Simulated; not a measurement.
The numbers below are computed, except where a source is named.
All-electron atom: Hg3+ in [Kr] 4d10 4f14 5s1 5p6 5d9 6s1 (not the ground configuration).

Code: a radial shooting solver on a logarithmic mesh with Libxc functionals. Model: Dirac Kohn-Sham, PBE, spin-unpolarised, spherical densities, point nucleus; open shells fill j = l - 1/2 first.

Energy parts (hartree):
total: -19655.3653
kinetic: 22685.5526
electron-nucleus: -49481.9807
Hartree: 7513.2197
exchange-correlation: -372.1568

Orbitals (lengths in bohr, moments of r in powers of bohr; r(90%) holds 90 % of the orbital's charge):
1s1/2: occ. 2; eigenvalue (hartree) -3053.608; r(90%) 0.0303
2s1/2: occ. 2; eigenvalue (hartree) -542.0529; r(90%) 0.109
2p1/2: occ. 2; eigenvalue (hartree) -520.0383; r(90%) 0.0950
2p3/2: occ. 4; eigenvalue (hartree) -448.4443; r(90%) 0.107
3s1/2: occ. 2; eigenvalue (hartree) -129.8296; r(90%) 0.265
3p1/2: occ. 2; eigenvalue (hartree) -119.9362; r(90%) 0.257
3p3/2: occ. 4; eigenvalue (hartree) -104.0772; r(90%) 0.279
3d3/2: occ. 4; eigenvalue (hartree) -87.74098; r(90%) 0.252
3d5/2: occ. 6; eigenvalue (hartree) -84.34376; r(90%) 0.258
4s1/2: occ. 2; eigenvalue (hartree) -29.78485; r(90%) 0.572
4p1/2: occ. 2; eigenvalue (hartree) -25.54598; r(90%) 0.583
4p3/2: occ. 4; eigenvalue (hartree) -21.71570; r(90%) 0.631
4d3/2: occ. 4; eigenvalue (hartree) -14.79870; r(90%) 0.660
4d5/2: occ. 6; eigenvalue (hartree) -14.08431; r(90%) 0.676
5s1/2: occ. 1; eigenvalue (hartree) -5.83961; r(90%) 1.27
4f5/2: occ. 6; eigenvalue (hartree) -5.18044; r(90%) 0.763
4f7/2: occ. 8; eigenvalue (hartree) -5.02569; r(90%) 0.773
5p1/2: occ. 2; eigenvalue (hartree) -4.42489; r(90%) 1.38
5p3/2: occ. 4; eigenvalue (hartree) -3.72786; r(90%) 1.51
5d3/2: occ. 4; eigenvalue (hartree) -1.77320; r(90%) 1.97
5d5/2: occ. 5; eigenvalue (hartree) -1.69036; r(90%) 2.04
6s1/2: occ. 1; eigenvalue (hartree) -1.32532; r(90%) 3.11

The highest occupied level is 6s1/2 at -36.064 eV. Summed over all electrons, <r^2> = 40.27 bohr^2, which gives a Langevin (diamagnetic) susceptibility term of -31.9 x 10^-6 cm^3/mol.

Cost: the calculation behind this needed 0.2 s (wall time) on one thread (processor not recorded).
